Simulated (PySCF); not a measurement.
**NMR parameters of Ru(C5H4Me)(CO)2F**

Ru(C5H4Me)(CO)2F, C8H7FO2Ru, point group C1.

Bonds: Ru1-C2, Ru1-C4, Ru1-C5, Ru1-C6, Ru1-C7, Ru1-C15, Ru1-C17, Ru1-F19, C2-C3, C2-C4, C2-C7, C4-C5, C5-C6, C6-C7, C15-O16, C17-O18. C3 carries H8, H9, H10; C4 carries H11; C5 carries H12; C6 carries H13; C7 carries H14.

GIAO calculations in PySCF 2.14 on the PBE0-D3(BJ)/def2-SVP structure: isolated species, scalar relativity only through the core potential, equivalent atoms averaged; basis pcSseg-1 (def2-TZVP on Ru).

Question: Give the isotropic shieldings (ppm) with KT2, PBE0.

Answer: 
```
             atoms                             environment    KT2   PBE0
               F19                   fluorine bonded to Ru  620.2  728.6
           O16/O18                      oxygen bonded to C  -63.4  -85.2
           C15/C17                  carbon bonded to O, Ru  -14.5  -40.1
                C2                carbon bonded to 3 C, Ru   57.3   48.8
             C4/C7             carbon bonded to 2 C, Ru, H  102.7   99.4
             C5/C6             carbon bonded to 2 C, Ru, H  104.5  100.5
                C3                 carbon bonded to C, 3 H  170.7  172.2
           H11/H14  hydrogen on a carbon bonded to 2 C, Ru  26.49  26.48
           H12/H13  hydrogen on a carbon bonded to 2 C, Ru  26.72  26.84
         H8/H9/H10        hydrogen on a carbon bonded to C  29.40  29.45
HOMO–LUMO gap (eV)                                       –   3.07   5.41
```

Question: And the chemical shifts, against references computed in the same way?

Answer: 
```tsv
atoms	nucleus, reference	KT2	PBE0
F19	19F, CFCl3	-481.6	-551.3
O16/O18	17O, H2O	394.0	419.7
C15/C17	13C, TMS	197.7	224.5
C2	13C, TMS	125.9	135.6
C4/C7	13C, TMS	80.5	85.0
C5/C6	13C, TMS	78.7	83.9
C3	13C, TMS	12.5	12.2
H11/H14	1H, TMS	4.69	4.79
H12/H13	1H, TMS	4.46	4.42
H8/H9/H10	1H, TMS	1.78	1.82
```

Question: Which part of the shielding of F19 depends on the functional?

Answer: Diamagnetic: KT2 471, PBE0 471 ppm; paramagnetic: KT2 150, PBE0 258 ppm. The diamagnetic part, set mainly by inner electrons, hardly moves; the paramagnetic part goes with low-lying magnetically allowed excitations and carries the spread.

Ru is described by an effective core potential, so it has no shielding of its own here; spin–orbit effects on the atoms bonded to it, which can be large, are absent, and the values of these neighbours are rough. Unscaled 19F shifts against computed CFCl3 carry errors that often reach 10 to 50 ppm. Unscaled 17O shifts of doubly bonded oxygen tend to come out too high, by tens of ppm or more. Experimental scales use liquid or dissolved standards, which lie at an offset from isolated H2O (liquid H2O: subtract about 36 ppm).

Wall times with 19 atoms in the input: PBE0/pcSseg-1 Ru:def2-TZVP NMR shielding, 4.7 min; KT2/pcSseg-1 Ru:def2-TZVP NMR shielding, 5.2 min. They ran on one thread of Intel Xeon at 2.5 GHz. This isn't a like-for-like benchmark. The hosts were shared with other jobs, which can slow a run.
